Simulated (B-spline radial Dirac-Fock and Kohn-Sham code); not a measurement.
**Characteristic X-ray lines: Th⁴⁸⁺**

System: the Th⁴⁸⁺ ion, configuration [Kr] 4d6.

The run's input, task.json:

```json
{"items": [{
  "Z": 90,
  "q": 48,
  "cfg": [[1, 0, 2], [2, 0, 2], [2, 1, 6], [3, 0, 2], [3, 1, 6], [3, 2, 10], [4, 0, 2], [4, 1, 6], [4, 2, 6]],
  "A": 232,
  "rrms": 5.7848,
  "do": ["binding"]
}]}
```

Run with: `python xray_run.py task.json out`

The computed values come from a radial atomic solver: multi-electron Dirac-Fock with separately optimised hole states, Breit and Lamb-shift corrections added in first order. A line energy is the difference of two single-hole energies; the list is a selection of electric-dipole transitions between resolved j subshells. Correlation energy is missing from these numbers.

| line | energy (eV) | wavelength (Å) |
| --- | --- | --- |
| Kβ2' | 109071.1 | 0.11367 |
| Kβ2'' | 108816.5 | 0.11394 |
| Kβ1 | 105673.9 | 0.11733 |
| Kβ3 | 104869.7 | 0.11823 |
| Kα1 | 93345.7 | 0.13282 |
| Kα2 | 89951.5 | 0.13783 |
| Lγ3 | 19902.9 | 0.62295 |
| Lγ2 | 19648.3 | 0.63102 |
| Lγ5 | 18704.2 | 0.66287 |
| Lβ3 | 16505.7 | 0.75116 |
| Lβ1 | 16263.9 | 0.76233 |
| Lβ4 | 15701.4 | 0.78964 |
